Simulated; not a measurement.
Isolated molecules relaxed with PBE0-D4/def2-TZVP; ΔE leaves out vibrations. CBS: MP2 limit from def2 TZ/QZ plus the TZ coupled-cluster correction, frozen cores. This one scheme is used for every species. DFT in def2-TZVPP. B3LYP here is the variant with VWN-RPA as its local correlation; programs differ in this. Each species was taken in one conformer, which may not be the lowest.

Reaction (substitution at a C–N bond): `CC(N)[SiH2]N` + HCl → `CC(Cl)[SiH2]N` + NH₃

| level | ΔE (kJ/mol) | difference from CCSD(T)/CBS |
| --- | --- | --- |
| PBE-D4 | -26.5 | 0.5 |
| PBE0-D4 | -25.0 | 2.0 |
| B3LYP-D4 | -26.9 | 0.1 |
| HF/def2-TZVPP | -24.9 | 2.1 |
| MP2/def2-TZVPP | -26.1 | 0.9 |
| MP2/def2-QZVPP | -28.8 | -1.8 |
| SCS-MP2/def2-QZVPP | -27.7 | -0.7 |
| HF/CBS(def2) | -25.0 | 2.0 |
| MP2/CBS(def2) | -30.8 | -3.8 |
| CCSD/CBS(def2) | -25.4 | 1.6 |
| CCSD(T)/CBS | -27.0 | 0 |

Largest T1 diagnostic among the species: 0.010.

CCSD(T)/CBS has its own doubt, a few kJ/mol and more with outer-core shells, so smaller differences from it don't rank the levels.

Wall-clock times of runs on species here (2 to 15 atoms): PBE0-D4/def2-TZVPP single point (4 runs), 0.2 to 3.3 s each; CCSD(T)/def2-TZVPP single point (4 runs), 0.25 s to 12 min each. They ran on 2 to 4 threads of AMD EPYC 7R13 or Arm Neoverse V2 (where recorded). Some hosts were shared with other jobs. The program was a development build.
